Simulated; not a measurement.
The numbers below are computed, except where a source is named.
Species: Lv. Configuration: [Rn] 5f14 6d10 7s2 7p4 (a chosen configuration; the ground configuration is not known). Code: a radial shooting solver on a logarithmic mesh with Libxc functionals. Model: Dirac Kohn-Sham, PBE, spin-unpolarised, spherical densities, finite nucleus; open shells fill j = l - 1/2 first; Fermi nuclear charge, rms radius 6.12 fm (estimated from 0.836 A^(1/3) + 0.57 fm).

Unscreened Slater integrals over Kohn-Sham orbitals (hartree). Large and small components are both included.

integral,value
"F0(7p3/2,7p3/2)",0.26223
"F2(7p3/2,7p3/2)",0.13867
"F0(7p3/2,7p1/2)",0.30334
"G2(7p3/2,7p1/2)",0.12526
"F0(7p3/2,7s1/2)",0.31651
"G1(7p3/2,7s1/2)",0.11960
"F0(7p3/2,6d5/2)",0.32980
"F2(7p3/2,6d5/2)",0.099644
"G1(7p3/2,6d5/2)",0.037265
"G3(7p3/2,6d5/2)",0.030775
"F0(7p1/2,7p1/2)",0.38130
"F0(7p1/2,7s1/2)",0.41247
"G1(7p1/2,7s1/2)",0.27531
"F0(7p1/2,6d5/2)",0.44962
"G3(7p1/2,6d5/2)",0.10249
"F0(7s1/2,7s1/2)",0.45446
"F0(7s1/2,6d5/2)",0.51048
"G2(7s1/2,6d5/2)",0.17974
"F0(6d5/2,6d5/2)",0.61839
"F2(6d5/2,6d5/2)",0.33147
"F4(6d5/2,6d5/2)",0.22412

Time and hardware: the calculation behind this took 3.1 s of wall time on one thread (processor not recorded).
